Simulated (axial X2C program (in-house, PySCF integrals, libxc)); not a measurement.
**NaAt⁺: from the spin-free to the two-component result**

Calculated with an in-house all-electron X2C program for linear molecules (integrals from PySCF). Spin-free means the one-electron spin-free X2C Hamiltonian; two-component (2c) means X2C with spin–orbit coupling and atomic mean-field two-electron Coulomb and Gaunt terms, so the difference of the two also holds small scalar two-electron terms. Basis: At dyall-cv3z [12s14p10d5f1g], Na dyall-cv3z [9s8p5d2f] (cores contracted in-house); Gaussian nuclei, density fitting, unrestricted open shells. Masses: At 209.987 u, Na 22.990 u.

Spin-free state: M_S = 1/2, Λ = 1 (beyond evenly filled blocks: π+α, π+β, π-α); fragments At + Na+.

```
  level  Re (Å)  ωe (cm⁻¹)  De (eV)  μ (D)
   PBE0   3.148      136.8    0.502  10.72
     HF   3.233      123.8    0.327  11.45
    MP2   3.229      125.2    0.426    n/a
   CCSD   3.227      125.6    0.431    n/a
CCSD(T)   3.227      125.6    0.440    n/a
```

Correlated methods: 7 electrons correlated (number of frozen shells: At 5 s, 4 p, 3 d, 1 f; Na 2 s, 1 p), 255 virtual spin orbitals or spinors in MP2, 61 natural virtuals in coupled cluster.

Dipoles are positive if Na is the positive end and refer to the centre of mass.

**Question.** Within this multiplet, which Ω should lie lowest by the rule for regular and inverted multiplets?

**Answer.** The open π shell holds three electrons, one hole, so the multiplet is inverted: Ω = Λ + 1/2 = 3/2. The PBE0 2c search agrees.

Two-component determinant lowest at the distance of the search:

Ω = 3/2 (⟨Sz⟩ = 0.50, ⟨Lz⟩ = 1.00 at HF); fragments At + Na+.

```
  level  Re (Å)  ωe (cm⁻¹)  De (eV)  μ (D)
   PBE0   3.169      135.1    0.571  10.60
     HF   3.252      122.5    0.369  11.38
    MP2   3.245      124.1    0.471    n/a
   CCSD   3.244      124.5    0.468    n/a
CCSD(T)   3.244      124.6    0.473    n/a
```

**Question.** From the two tables, how do the constants change at the CCSD(T) level (2c against spin-free)?

**Answer.** At the CCSD(T) level Re rises by 0.017 Å and ωe goes down by 1.0 cm⁻¹; De changes by 0.033 eV.

The state is a single determinant with fixed occupations, the lowest that a limited PBE0 search found. De is counted from the lowest determinant-based energies of the atoms at the same level, without counterpoise correction. Density functionals use the spin component along the axis (collinear). Coupled cluster ran in a truncated set of natural virtual spinors; the MP2 energy of the rest was added. (T) has no such correction and the atoms are truncated less, which lowers De at CCSD(T) by a hundredth of an eV or more. Without a current term, density functionals place determinants with orbital angular momentum somewhat too high. The atomic limit has a lower orbital projection than the molecule and lies lower at mean-field level, so De may be about a tenth of an eV too small. With the outer-core shells frozen, correlated bond lengths of heavy atoms tend to come out a few hundredths of an ångström too long.

Cost: 8 timed runs behind this (inputs of 2 atoms) needed 4.2 to 13 s of wall time each (median 8.3 s), on one thread of Arm Neoverse V1. The hosts were shared with other jobs, which can slow a run.
